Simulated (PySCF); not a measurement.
C₆H₁₁OPS.
Numbering: `[CH3:1][O:2][C:3]1=[CH:4][CH2:5][P@@:6]([CH3:7])(=[S:8])[CH2:9]1` (hydrogens: H10, H11, H12 on C1; H13 on C4; H14, H15 on C5; H16, H17, H18 on C7; H19, H20 on C9)

Structure used (PBE0-D3(BJ)/def2-SVP), in Å, numbered top down from 1:
```
atom  x, y, z in Å
C1     3.0028    1.4333   -0.3234
O2     1.9336    1.1438    0.5381
C3     1.0130    0.2715    0.1075
C4     0.9648   -0.3731   -1.0780
C5    -0.1965   -1.3055   -1.2671
P6    -1.3989   -0.7825    0.0355
C7    -2.2560    0.6441   -0.7042
S8    -2.5707   -2.1132    0.8293
C9    -0.0907   -0.0066    1.0840
H10    3.6496    2.1488    0.1989
H11    3.5824    0.5251   -0.5633
H12    2.6463    1.8842   -1.2662
H13    1.7203   -0.2550   -1.8563
H14    0.0511   -2.3654   -1.0839
H15   -0.6617   -1.2475   -2.2641
H16   -2.8432    1.1414    0.0802
H17   -2.9473    0.2703   -1.4721
H18   -1.5377    1.3489   -1.1482
H19   -0.4428    0.9042    1.5909
H20    0.2120   -0.7308    1.8578
```

Level: PBE0/pcSseg-1 in PySCF, non-relativistic, on one gas-phase PBE0-D3(BJ)/def2-SVP geometry that isn't relaxed in the solvent. The solvent is an IEF-PCM continuum (Bondi radii, 1.10 Å for H, scaled by 1.2). Only the electrostatic response of the medium enters.

| run | E − E(gas) (kcal/mol) | HOMO (eV) | HOMO–LUMO gap (eV) | dipole (D) |
| --- | --- | --- | --- | --- |
| gas | 0.00 | -6.35 | 6.63 | 5.78 |
| P | -4.50 | -6.56 | 6.94 | 6.71 |
| Q | -7.12 | -6.63 | 7.06 | 7.26 |

The runs were made in benzene and chloroform. Which run belongs to which solvent?

P = benzene, Q = chloroform. The dielectric constants are 2.271 (benzene), 4.711 (chloroform), and the energy falls further as ε rises. In this model the ground state sees the solvent through ε alone.

How constant is the ratio of the lowering to (ε − 1)/(2ε + 1)?

```csv
solvent,(ε − 1)/(2ε + 1),E − E(gas) (kcal/mol),ratio (kcal/mol),polarisation term (kcal/mol)
benzene,0.229,-4.50,-19.6,-4.97
chloroform,0.356,-7.12,-20.0,-8.31
```

The ratio changes by +1.8 % in size from benzene to chloroform. The polarisation term is half the interaction of the solute with the induced surface charges.

Timing: 3 timed runs behind this (PBE0/pcSseg-1 NMR shielding; inputs of 20 atoms) took 76 to 80 s of wall time each, on one thread (processor not recorded).
